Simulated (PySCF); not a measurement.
# Rn⁺ (radon, charge +1) across methods

[Xe] 4f14 5d10 6s1 6p6, 2S determinant (an excited configuration). Computed with PySCF 2.14 in def2-TZVPPD with the def2 core potential (60 electrons) (7s6p4d2f, 59 functions), with a scalar-relativistic core potential.

```tsv
method	E (hartree)	mean ε 6s α (eV)	mean ε 6p α (eV)	mean ε 6p β (eV)	Σ⟨r²⟩ (bohr²)	⟨S²⟩
PBE0	-287.7128	-34.359	-18.377	-17.303	59.86	0.753
LDA	-287.3862	-32.244	-17.117	-16.599	59.80	0.751
BP86	-287.8901	-32.081	-17.071	-16.506	59.72	0.751
r2SCAN0	-287.7652	-35.057	-18.706	-17.422	59.87	0.756
UHF	-286.51571	-40.424	-21.651	-18.869	60.86	0.766
revPBE	-287.8000	-31.935	-16.944	-16.326	59.77	0.751
r2SCAN	-287.8330	-32.910	-17.450	-16.575	59.76	0.754
PBE	-287.7429	-31.974	-16.973	-16.374	59.82	0.751
PW91	-287.8453	-32.033	-17.027	-16.445	59.81	0.751
```

Energies and moments cover only the electrons outside the core potential. Spin-orbit coupling, which splits the p, d and f shells strongly at this Z, is absent.
